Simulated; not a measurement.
`C[O][GeH2][I]` + `C[SiH](C)I` → `[I][GeH2][I]` + `CO[SiH](C)C` at 400 K and 1 bar (redistribution).

Computed with an electronic-structure code on PBE0-D4/def2-TZVP structures; ΔE is electronic, products minus reactants. CBS: MP2 limit from def2 TZ/QZ plus the TZ coupled-cluster correction, frozen cores. def2 core potentials past Kr. For Ge, I outer-core shells are correlated without core-valence functions, which leaves a few kJ/mol of doubt a bond. Scalar relativity is left out up to krypton. Each species was taken in one conformer, which may not be the lowest.

```csv
species,CCSD(T)/CBS energy (Eh),H − E (kJ/mol),S (J/(mol·K))
`C[O][GeH2][I]`,-2489.82326,183.8,401.8
`C[SiH](C)I`,-666.90817,251.4,389.1
`[I][GeH2][I]`,-2672.26499,69.0,363.2
`CO[SiH](C)C`,-484.48883,366.9,415.7
```

H − E and S are ideal-gas, rigid-rotor, harmonic terms from PBE0-D4/def2-TZVP, for one conformer and one mirror image of each species. 1 Eh = 2625.50 kJ/mol, R = 8.31446 J/(mol·K).

By hand: ΔE, ΔH, ΔS and ΔG.

ΔE = (-2672.26499) + (-484.48883) − (-2489.82326) − (-666.90817) = -0.02239 Eh = -58.8 kJ/mol. Δ(H − E) = 69.0 + 366.9 − 183.8 − 251.4 = 0.7, so ΔH = -58.1 kJ/mol. ΔS = 363.2 + 415.7 − 401.8 − 389.1 = -12.0 J/(mol·K). ΔG = -58.1 − 400 × (-12.0)/1000 = -53.3 kJ/mol.

By hand: the equilibrium constant, and the temperature at which ΔG would vanish if ΔH and ΔS stayed fixed.

log₁₀ K = −ΔG/(RT ln 10) = 7.0. ΔG = 0 at ΔH/ΔS = 4842 K, far beyond where these terms or the molecules hold.

The number of gas molecules stays the same, so ΔS is small and ΔH decides. A doubt of 5 kJ/mol in ΔE shifts log₁₀ K by 0.7 here. Other conformers and mirror images would add mixing entropy, several J/(mol·K) or more a flexible species. Modes under 60 cm⁻¹, often nearly free rotors, make the harmonic entropy too high. These are equilibria of isolated gas molecules and say nothing of rates. Largest T1 diagnostic: 0.010 (customary marks: 0.02 for closed shells, 0.045 for open ones).

Wall-clock times of runs on species here (5 to 15 atoms): PBE0-D4/def2-TZVP relaxation (4 runs), 21 to 76 s each; PBE0-D4/def2-TZVP vibrational analysis (4 runs), 96 s to 6.6 min each. They ran on 4 threads of various AMD EPYC and Arm Neoverse processors (where recorded). Some hosts were shared with other jobs. The program was a development build.
